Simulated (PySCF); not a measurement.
Field gradients from PBE0/pcSseg-1 densities (PySCF, non-relativistic) at GFN2-xTB geometries, isolated species, one conformer each; χzz is the principal value of largest magnitude, with Q(14N) = 0.02044 b, Q(35Cl) = −0.0817 b, Q(33S) = −0.0678 b. GFN2-xTB bond lengths can be off by several hundredths of an ångström, more for odd bonds, and the gradients follow them. With a basis this small, the couplings can be 20 % off.

**Question.** Rank these 14N sites by the size of the quadrupole coupling, smallest first.
A. N7 (pyridine-type nitrogen) in `[CH3:1][C:2](=[S:3])[c:4]1[n:5][cH:6][n:7][c:8]([F:9])[n:10]1`
B. N7 (silicon-bound nitrogen) in `[NH2:1][CH2:2][C@H:3]1[CH2:4][CH2:5][Si:6]1([NH2:7])[NH2:8]`
C. N7 (enamine nitrogen) in `[CH3:1]/[N:2]=[CH:3]\[C:4]1=[C:5]([F:6])[N:7]([CH3:8])[CH2:9][CH2:10]1`
D. The nitrogen bridging silicon atoms of `F[C@H]1C[SiH2]N[SiH2]1`
E. The pyridine-type nitrogen of `C#Cc1nc(SC)ccp1`
F. N3 (C=N nitrogen) in `[CH3:1][C:2]1=[N:3][N:4]([CH:5]2[CH2:6][CH2:7]2)[CH2:8][C@@H:9]1[F:10]`

**Answer.** D (3.655 MHz), B (4.401 MHz), A (4.841 MHz), E (5.197 MHz), C (5.541 MHz), F (5.904 MHz).

**Question.** Rank these 35Cl sites by the size of the quadrupole coupling, smallest first.
A. The chlorine bonded to C of `C#Cc1cc(C(=O)Cl)ccc1C`
B. The alkyl chlorine of `C=C1C[Si@@H](CCl)[C@H]1F`
C. The silicon-bound chlorine of `N#CC=C=C[SiH](Cl)Cl`
D. The chlorine on a fluorinated carbon of `C#CC[C@@](F)(Cl)[SiH2]C`
E. The silicon-bound chlorine of `CCC[Si@@H](Cl)/C(F)=C/[SiH3]`

**Answer.** E (40.30 MHz), C (42.03 MHz), A (62.95 MHz), D (72.39 MHz), B (78.01 MHz).

**Question.** These 33S couplings (χzz in MHz, η) are listed in rising order: (25.13, 0.63); (38.92, 0.87); (43.47, 0.72); (53.93, 0.39). Assign them to: the sulfide sulfur of `C#Cc1nc(SC)ccp1`; the thiocarbonyl sulfur of `CC(=S)c1ncnc(F)n1`; the sulfide sulfur of `CS/C=C(\C)C[SiH2]CC#N`; the sulfur bonded to 2 Si of `CC#C[Si@@H](CC)S[SiH2]N`.

**Answer.** 25.13 MHz, η 0.63: the sulfur bonded to 2 Si of `CC#C[Si@@H](CC)S[SiH2]N`; 38.92 MHz, η 0.87: the sulfide sulfur of `C#Cc1nc(SC)ccp1`; 43.47 MHz, η 0.72: the sulfide sulfur of `CS/C=C(\C)C[SiH2]CC#N`; 53.93 MHz, η 0.39: the thiocarbonyl sulfur of `CC(=S)c1ncnc(F)n1`.

All sites together:

```
nucleus                                                                                             site  Vzz (au)     η  χzz (MHz)
    14N       N7 (silicon-bound nitrogen) in [NH2:1][CH2:2][C@H:3]1[CH2:4][CH2:5][Si:6]1([NH2:7])[NH2:8]    -0.916  0.38     -4.401
    14N     N7 (pyridine-type nitrogen) in [CH3:1][C:2](=[S:3])[c:4]1[n:5][cH:6][n:7][c:8]([F:9])[n:10]1    -1.008  0.20     -4.841
    14N      N3 (C=N nitrogen) in [CH3:1][C:2]1=[N:3][N:4]([CH:5]2[CH2:6][CH2:7]2)[CH2:8][C@@H:9]1[F:10]    -1.229  0.10     -5.904
    14N                                    the nitrogen bridging silicon atoms of F[C@H]1C[SiH2]N[SiH2]1    -0.761  0.34     -3.655
    14N                                                    the pyridine-type nitrogen of C#Cc1nc(SC)ccp1    -1.082  0.15     -5.197
    14N  N7 (enamine nitrogen) in [CH3:1]/[N:2]=[CH:3]\[C:4]1=[C:5]([F:6])[N:7]([CH3:8])[CH2:9][CH2:10]1    -1.154  0.04     -5.541
   35Cl                                                the silicon-bound chlorine of N#CC=C=C[SiH](Cl)Cl     2.189  0.05     -42.03
   35Cl                                  the chlorine on a fluorinated carbon of C#CC[C@@](F)(Cl)[SiH2]C     3.771  0.04     -72.39
   35Cl                                       the silicon-bound chlorine of CCC[Si@@H](Cl)/C(F)=C/[SiH3]     2.099  0.03     -40.30
   35Cl                                                   the alkyl chlorine of C=C1C[Si@@H](CCl)[C@H]1F     4.064  0.03     -78.01
   35Cl                                                the chlorine bonded to C of C#Cc1cc(C(=O)Cl)ccc1C     3.279  0.27     -62.95
    33S                                                            the sulfide sulfur of C#Cc1nc(SC)ccp1    -2.443  0.87      38.92
    33S                                                     the thiocarbonyl sulfur of CC(=S)c1ncnc(F)n1    -3.385  0.39      53.93
    33S                                                      the sulfide sulfur of CS/C=C(\C)C[SiH2]CC#N    -2.729  0.72      43.47
    33S                                             the sulfur bonded to 2 Si of CC#C[Si@@H](CC)S[SiH2]N    -1.577  0.63      25.13
```

Run times: 13 timed runs behind this (PBE0/pcSseg-1 NMR shielding; inputs of 11 to 23 atoms) took 14 s to 3 min of wall time each (median 74 s), on one thread of various AMD EPYC, Arm Neoverse and Intel Xeon processors (where recorded). Some hosts were shared with other jobs.
